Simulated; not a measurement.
The same substitution along the group F, Cl, I.

Program: an electronic-structure code. Geometries: PBE0-D4/def2-TZVP. ΔE: electronic, gas phase. CBS: MP2 limit from def2 TZ/QZ plus the TZ coupled-cluster correction, frozen cores. This one scheme is used for every species. Functionals use def2-TZVPP. def2 core potentials past Kr. For I, Te outer-core shells are correlated without core-valence functions, which leaves a few kJ/mol of doubt a bond. One conformer a species, not always the lowest.

```json
{"reaction": "`FCCF` + H₂Te → `FC[TeH]` + fluoromethane", "CCSD(T)/CBS(def2) (kJ/mol)": "17"}
{"reaction": "`ClCCCl` + H₂Te → `ClC[TeH]` + `CCl`", "CCSD(T)/CBS(def2) (kJ/mol)": "?"}
{"reaction": "`ICCI` + H₂Te → `[TeH]CI` + `CI`", "CCSD(T)/CBS(def2) (kJ/mol)": "12"}
```

Task: Fill in the missing values. (An estimate is asked.)

Result: the program gave: `ClCCCl` + H₂Te → `ClC[TeH]` + `CCl`: +16.7 kJ/mol.

Largest T1 diagnostic: 0.011, for `FC[TeH]`.

Wall times of runs on species here: PBE0-D4/def2-TZVP vibrational analysis (9 runs), 1.5 to 71 s each. They ran on 2 to 4 threads of various AMD EPYC, Arm Neoverse and Intel Xeon processors (where recorded). Some shared hosts; development build.
